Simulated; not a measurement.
Reaction (formal exchange of groups at a C–Al bond): `CSC[CH2][AlH2]` + `CC` → `CCCCSC` + `[AlH3]`

Gas-phase electronic energies from the program, PBE0-D4/def2-TZVP geometries. CBS: MP2 limit from def2 TZ/QZ plus the TZ coupled-cluster correction, frozen cores. This one scheme is used for every species. Functionals use def2-TZVPP. Each species was taken in one conformer, which may not be the lowest. Close contacts that the SMILES don't draw, and that count in the energies: Al···S 2.49 Å in `CSC[CH2][AlH2]`.

`CSC[CH2][AlH2]`:

Cartesian coordinates in Å:
```
C -1.782 0.789 -0.971
S -0.416 1.129 0.147
C -0.224 -0.430 1.097
C 1.284 -0.674 1.124
Al 1.655 0.036 -0.708
H -2.706 0.677 -0.403
H -1.573 -0.106 -1.557
H -1.875 1.647 -1.636
H -0.739 -1.202 0.521
H -0.722 -0.323 2.064
H 1.508 -1.720 1.341
H 1.754 -0.067 1.904
H 1.018 -0.833 -1.896
H 2.818 1.077 -1.026
```

`CC`:

Z-matrix (Å, degrees):
```
C
C 1 1.519
H 1 1.093 2 111.4
H 1 1.093 2 111.4 3 120.0
H 1 1.093 2 111.4 3 -120.0
H 2 1.093 1 111.4 3 180.0
H 2 1.093 1 111.4 3 -60.0
H 2 1.093 1 111.4 3 60.0
```

`CCCCSC`:

```xyz
18

C    -0.438   -2.479    0.667
C     0.471   -1.368    0.172
C    -0.263   -0.340   -0.671
C     0.613    0.801   -1.161
S     1.301    1.867    0.125
C    -0.187    2.709    0.678
H    -1.244   -2.080    1.288
H    -0.901   -3.015   -0.167
H     0.111   -3.208    1.266
H     0.940   -0.861    1.021
H     1.291   -1.795   -0.418
H    -0.699   -0.834   -1.550
H    -1.112    0.062   -0.106
H     1.488    0.407   -1.687
H     0.071    1.432   -1.872
H     0.126    3.450    1.414
H    -0.892    2.027    1.154
H    -0.676    3.225   -0.152
```

`[AlH3]`:

```xyz
4

Al    0.000    0.000    0.000
H     0.714   -0.073    1.414
H    -1.269    0.930   -0.201
H     0.554   -0.858   -1.213
```

Q: Is it downhill or uphill in electronic energy at CCSD(T)/CBS, and by how much? (Estimate.)

A: the program gave: Uphill: ΔE = +0.77 eV.

Q: What do these levels give: ωB97X-V, B2PLYP, PBE, r2SCAN, PBE0, HF/def2-TZVPP, MP2/def2-TZVPP, SCS-MP2/def2-TZVPP, HF/def2-QZVPP, SCS-MP2/def2-QZVPP, MP2/CBS(def2), CCSD/CBS(def2)? (Estimate.)

A: the program gave: ωB97X-V 0.75, B2PLYP 0.76, PBE 0.88, r2SCAN 0.90, PBE0 0.86, HF/def2-TZVPP 0.57, MP2/def2-TZVPP 0.77, SCS-MP2/def2-TZVPP 0.72, HF/def2-QZVPP 0.57, SCS-MP2/def2-QZVPP 0.73, MP2/CBS(def2) 0.79, CCSD/CBS(def2) 0.73 eV.

Largest T1 diagnostic among the species: 0.010.

In def2-TZVPP, CCSD(T) changes the Hartree–Fock value by +0.17 eV (the triples alone add +0.04 eV) and MP2 changes it by +0.20 eV.

Wall-clock times of runs on species here (4 to 18 atoms): PBE0-D4/def2-TZVPP single point (4 runs), 0.35 to 4.1 s each on 2 to 4 threads, plus one NVIDIA H100 GPU for one of the runs; CCSD(T)/def2-TZVPP single point (4 runs), 0.85 s to 15 min each on 2 to 4 threads, plus one NVIDIA H100 GPU for one of the runs; PBE0-D4/def2-TZVP vibrational analysis (2 runs), 6 to 20 s each on 2 threads; CCSD(T)/def2-QZVPP single point (2 runs), 4.9 s to 4.8 min each on 2 threads. They ran on AMD EPYC 7R13 or Arm Neoverse V2 (where recorded). Some hosts and some GPUs were shared with other jobs. The program was a development build.
